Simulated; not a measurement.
PBE against PBE0 for Si(Vi)(OMe)3. Each level is taken at its own relaxed geometries (where no basis is named, def2-SVP; DFT functionals carry a dispersion term only where D3 is named).

The structure compared is the lowest at PBE0 among those that both levels reach and that pass the checks made (modes over 15 cm⁻¹, clear bonding, no singlet with degenerate open orbitals and, where defined, T1 under 0.022 for singlets or 0.03 for open shells and <S²> within 0.1 of the pure value). Its geometry at PBE:

```xyz
21

C      0.9633    -1.9134    -2.0030
C      0.1012    -0.9115    -1.7332
Si    -0.1192    -0.1712    -0.0387
O      0.0842     1.4939    -0.0785
C      1.1889     2.1668    -0.6500
O      0.9652    -0.9625     0.9476
C      0.9636    -0.8979     2.3632
O     -1.6318    -0.3836     0.6288
C     -2.7744     0.4216     0.4148
H      1.5938    -2.3496    -1.2097
H      1.0731    -2.3396    -3.0160
H     -0.5101    -0.5066    -2.5624
H      0.9276     3.2378    -0.7812
H      2.0890     2.1114     0.0036
H      1.4706     1.7565    -1.6473
H     -0.0581    -1.0331     2.7809
H      1.3618     0.0747     2.7315
H      1.6146    -1.7063     2.7559
H     -2.5145     1.4987     0.3198
H     -3.4638     0.3015     1.2769
H     -3.3252     0.1126    -0.5033
```
Charge 0, spin multiplicity 1.

```
quantity                                                 PBE  r2SCAN        PBE0
----------------------------------------------------  ------  ------  ----------
triplet above singlet (kcal/mol)                        60.4    53.8  (withheld)
mean C–C bond of the singlet (Å)                       1.349   1.343  (withheld)
mean C–H bond of the singlet (Å)                       1.110   1.102  (withheld)
mean C–Si bond of the singlet (Å)                      1.862   1.851  (withheld)
mean O–C bond of the singlet (Å)                       1.415   1.411  (withheld)
mean O–Si bond of the singlet (Å)                      1.670   1.655  (withheld)
highest mode of the singlet (cm⁻¹)                      3150    3218  (withheld)
harmonic zero-point energy of the singlet (kcal/mol)  103.82  106.77  (withheld)
```

Task: Estimate the withheld PBE0 values from the levels shown.

Result: 
- triplet above singlet (kcal/mol), PBE0: 57.9
- mean C–C bond of the singlet (Å), PBE0: 1.339
- mean C–H bond of the singlet (Å), PBE0: 1.102
- mean C–Si bond of the singlet (Å), PBE0: 1.852
- mean O–C bond of the singlet (Å), PBE0: 1.401
- mean O–Si bond of the singlet (Å), PBE0: 1.652
- highest mode of the singlet (cm⁻¹), PBE0: 3246
- harmonic zero-point energy of the singlet (kcal/mol), PBE0: 107.62

PBE − PBE0: triplet above singlet (kcal/mol) +2.4; mean C–C bond of the singlet (Å) +0.011; mean C–H bond of the singlet (Å) +0.009; mean C–Si bond of the singlet (Å) +0.010; mean O–C bond of the singlet (Å) +0.014; mean O–Si bond of the singlet (Å) +0.018; highest mode of the singlet (cm⁻¹) -95; harmonic zero-point energy of the singlet (kcal/mol) -3.80.

Energy differences are electronic, without zero-point terms. Open shells are unrestricted. Singlets are unrestricted at PBE, r2SCAN, PBE0. Only some starts were tried; other isomers or loose complexes may lie lower. Multiplicity 5 is left out (unconverged or unlike at the two levels, or too high above the lowest end found). Modes are matched by rank, not by symmetry. The multiplicity alone is fixed; the levels may sit in different spatial states. 

PBE0 is itself an approximate functional, so these are differences between two approximations. Differences are taken before rounding.
Like structures have the same bonds, angles within 12° and torsions within 30°; open shells and d-metal species must also agree within 0.045 Å and 12 % in the top mode, and such a diatomic may not be both longer by over 0.015 Å and stiffer by over 3 % at one level, to screen out the grossest mismatches of electronic state.
Bonds are judged by distance (1.2 times the sum of covalent radii, 1.32 for bridging hydrogen, 1.5 where pieces are held stiffly; atoms across a flat four-ring of two O, N, S or halogen bridges, and doubly bridged s-block atoms, are not joined).
